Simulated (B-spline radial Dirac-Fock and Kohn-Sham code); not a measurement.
X-ray scattering factor of At¹⁹⁺

System: At¹⁹⁺ in the configuration 1s2 2s2 2p6 3s2 3p6 3d10 4s2 4p6 4d10 4f14 5s2 5p4.

Input file task.json (cfg lists n, l and occupation; rrms is the nuclear radius in fm):

```json
{"items": [{
  "Z": 85,
  "q": 19,
  "cfg": [[1, 0, 2], [2, 0, 2], [2, 1, 6], [3, 0, 2], [3, 1, 6], [3, 2, 10], [4, 0, 2], [4, 1, 6], [4, 2, 10], [4, 3, 14], [5, 0, 2], [5, 1, 4]],
  "A": 210,
  "rrms": 5.5391,
  "do": ["scatter"],
  "s": [0.0, 0.1, 0.12, 0.14, 0.17, 0.2, 0.23, 0.28, 0.33, 0.39, 0.46, 0.55, 0.65, 0.77, 0.91, 1.08, 1.28, 1.52, 1.81, 2.14, 2.54, 3.01, 3.57],
  "pz": [0, 0.1, 0.14, 0.18, 0.25, 0.34, 0.46, 0.62, 0.84, 1.1, 1.5, 2.1, 2.8, 3.8, 5.2, 7.0, 9.5, 13.0, 17.0, 24.0, 32.0],
  "hv_scatter": [2000, 8047.8, 20000, 30000, 50000, 100000, 200000, 500000]
}]}
```

Run with: `python xray_run.py task.json out`

Level of theory: Dirac-Fock densities; a radial finite-basis atomic code. f₀ is the Fourier transform of the spherical electron density, S the Waller-Hartree incoherent function, and s = sin θ/λ. The electron scattering factor follows from the Mott-Bethe formula f_e = 0.023934 Å⁻¹·(Z − f₀)/s².

```tsv
s (Å⁻¹)	f₀	S	f_e (Å)
0	66.000	0.000	–
0.1	65.231	0.682	47.316
0.12	64.898	0.972	33.411
0.14	64.509	1.306	25.022
0.17	63.826	1.884	17.536
0.2	63.029	2.541	13.146
0.23	62.129	3.264	10.348
0.28	60.427	4.579	7.502
0.33	58.516	5.983	5.821
0.39	56.021	7.722	4.560
0.46	52.940	9.755	3.626
0.55	48.898	12.301	2.856
0.65	44.523	14.989	2.293
0.77	39.664	17.990	1.830
0.91	34.686	21.172	1.454
1.08	29.646	24.629	1.136
1.28	24.958	28.258	0.877
1.52	20.805	32.161	0.665
1.81	17.447	36.395	0.494
2.14	15.043	40.631	0.366
2.54	13.027	44.816	0.267
3.01	10.990	48.474	0.196
3.57	8.810	51.605	0.143
```

f₀ starts at the number of electrons, 66, and has fallen to half at s ≈ 0.97 Å⁻¹. The sum of ⟨r²⟩ over the electrons is 10.57 bohr². For an ion f_e diverges as s goes to zero, because of the net charge.

Values without a named source are computed, but for edge energies of neutral atoms, which are taken from tables.
